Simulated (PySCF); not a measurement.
# Excitation energy of No by level of theory

No [Rn] 5f14 7s2 (1S) → No [Rn] 5f14 6d2 (3F), as a difference of total energies. All numbers are calculated (PySCF 2.14, the spin-free X2C one-electron Hamiltonian (Gaussian nucleus), in cc-pVDZ-X2C (9s8p6d4f1g, 100 functions)). Correlated levels: valence: [Xe] 4f14 5d10 frozen. The calculations carry no spin-orbit coupling.

```csv
method,excitation energy (cm⁻¹)
UHF,55136
MP2 (valence),63070
SCS-MP2 (valence),63921
CCSD (valence),61979
CCSD(T) (valence),62637
```

A first-order spin-orbit estimate (lowest level to lowest level, LS coupling) adds -0.254 eV.

The upper state lies above the first ionisation limit, where it may autoionise and the basis confines it.
